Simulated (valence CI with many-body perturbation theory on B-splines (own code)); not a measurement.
## Ac24+: E2, M1 decay

Level of theory: configuration interaction combined with many-body perturbation theory (CI+MBPT): five valence electrons over a frozen Dirac-Fock core [Kr] 4d10 4f14, radial functions for each j: 11 s, 11 p, 10 d, 8 f, 5 g, 2 h, with the one-electron correlation potential Σ1, the two-electron term Σ2, the three-electron term Σ3, Breit, model QED; selected CI, second order for the rest, scaled by the run's own slope (own B-spline code, finite nucleus).

No measured levels were compared; by estimate levels hold to about 250 cm⁻¹ or 0.2 % of their energy and the worst to 1 %, as in measured heavy ions of charge 2 to 7; those with d or f electrons hold less well. The list stops below the first excitations out of the core.

Lines 1 to 12 of 12 in falling wavelength, among levels below 969460 cm⁻¹, chosen from the decays that carry over 1 % of a level's rate. Wavelengths and rates use the calculated energies, so an error of 2000 cm⁻¹ moves a line at 24.70 nm by 0.49 % and its rate by three times that or more. Electric multipoles are in the length gauge, E1 and E2 with the static RPA response of the core. Weak lines are less certain than strong ones. Lines between different terms over intervals too small for the method are left out, as are lines whose strength nearly cancels.

Levels are named by their leading jj configuration (3d3/2^4 stands for four electrons in 3d with j = 3/2), which in mixed levels can hold well under half, so a name can repeat and another be missing.

| λ vac (nm) | Upper | Lower | Type | A (s⁻¹) | Branch % |
| --- | --- | --- | --- | --- | --- |
| 24.70 | (5s^2 5p1/2 5p3/2^2) J=3/2 | (5s^2 5p1/2^2 5p3/2) J=3/2 | M1 | 1.24e+06 | 97.6 |
| 24.70 | (5s^2 5p1/2 5p3/2^2) J=3/2 | (5s^2 5p1/2^2 5p3/2) J=3/2 | E2 | 2.99e+04 | 2.4 |
| 24.40 | (5s^2 5p3/2^3) J=3/2 | (5s^2 5p1/2 5p3/2^2) J=1/2 | M1 | 3.13e+05 | 11.7 |
| 24.40 | (5s^2 5p3/2^3) J=3/2 | (5s^2 5p1/2 5p3/2^2) J=1/2 | E2 | 3.90e+04 | 1.5 |
| 23.28 | (5s^2 5p1/2 5p3/2^2) J=5/2 | (5s^2 5p1/2^2 5p3/2) J=3/2 | M1 | 2.17e+05 | 63.7 |
| 23.28 | (5s^2 5p1/2 5p3/2^2) J=5/2 | (5s^2 5p1/2^2 5p3/2) J=3/2 | E2 | 1.24e+05 | 36.3 |
| 22.66 | (5s^2 5p3/2^3) J=3/2 | (5s^2 5p1/2 5p3/2^2) J=5/2 | M1 | 3.79e+05 | 14.2 |
| 22.66 | (5s^2 5p3/2^3) J=3/2 | (5s^2 5p1/2 5p3/2^2) J=5/2 | E2 | 2.34e+05 | 8.8 |
| 21.68 | (5s^2 5p1/2 5p3/2^2) J=1/2 | (5s^2 5p1/2^2 5p3/2) J=3/2 | M1 | 7.92e+05 | 86.7 |
| 21.68 | (5s^2 5p1/2 5p3/2^2) J=1/2 | (5s^2 5p1/2^2 5p3/2) J=3/2 | E2 | 1.22e+05 | 13.3 |
| 21.45 | (5s^2 5p3/2^3) J=3/2 | (5s^2 5p1/2 5p3/2^2) J=3/2 | M1 | 1.60e+06 | 60.1 |
| 21.45 | (5s^2 5p3/2^3) J=3/2 | (5s^2 5p1/2 5p3/2^2) J=3/2 | E2 | 5.30e+04 | 2.0 |

Run time: the run behind this took 2 min (wall time) on one thread of Arm Neoverse V1. The host was shared with other jobs, which can slow a run.
